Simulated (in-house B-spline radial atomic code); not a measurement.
The rutherfordium ion Rf⁺: [Xe] 4f14 5d10 5f14 6s2 (6p1/2)2 (6p3/2)3 (6d3/2)1 7s2 (9g9/2)1 (an excited or competing configuration)

Method: Dirac-Hartree-Fock, average of the jj configuration, Fermi nucleus of rms radius 5.95324 fm. Calculated with a radial B-spline atomic code at the basis-set limit.

Screening seen three ways: the hydrogenic charge with the same mean radius, Z_r = [3n² - l(l+1)]/(2<r>), the one with the same energy, Z_e = n√(-2ε), and Slater's rules. Values are occupation-weighted means over j. An effective charge above Z reflects the relativistic contraction of the inner shells.

```tsv
shell	electrons	ε (eV)	<r> (bohr)	Z_r	Z_e	Slater
1s	2	-158090	0.01124	133.40	107.79	103.70
2s	2	-31248	0.04624	129.76	95.85	99.85
2p	6	-25457	0.04466	111.95	86.51	99.85
3s	2	-8299.8	0.1213	111.28	74.10	92.75
3p	6	-6691.3	0.1273	98.20	66.53	92.75
3d	10	-5222.4	0.1188	88.37	58.78	82.85
4s	2	-2328.6	0.2612	91.90	52.33	76.25
4p	6	-1790.9	0.2837	81.07	45.89	76.25
4d	10	-1242.1	0.2963	70.88	38.22	64.85
4f	14	-750.15	0.2849	63.18	29.70	53.45
5s	2	-586.42	0.5299	70.77	32.83	46.35
5p	6	-407.81	0.5979	61.05	27.37	46.35
5d	10	-215.69	0.6933	49.76	19.91	32.85
6s	2	-110.5	1.146	47.11	17.10	14.70
6p	5	-65.24	1.403	37.76	13.14	14.70
5f	14	-48.072	0.9227	34.14	9.40	21.45
6d	1	-23.936	2.099	24.30	7.96	5.00
7s	2	-22.22	2.886	25.47	8.95	4.85
9g	1	-0.67259	55.67	2.00	2.00	-
```

The least bound orbital is 9g9/2 at -0.6726 eV, and it is also the most diffuse (<r> = 55.67 bohr). The part-filled 6p shell lies below the filled 7s shell in orbital energy.

For the 1s electron the small component carries 17.1 % of the norm, the zero-frequency Breit interaction raises the level by 793.9 eV, self-energy by 590.1 eV, and vacuum polarisation lowers it by 179.7 eV.

Cost: the calculation behind this needed 9.6 s on one thread (processor not recorded).
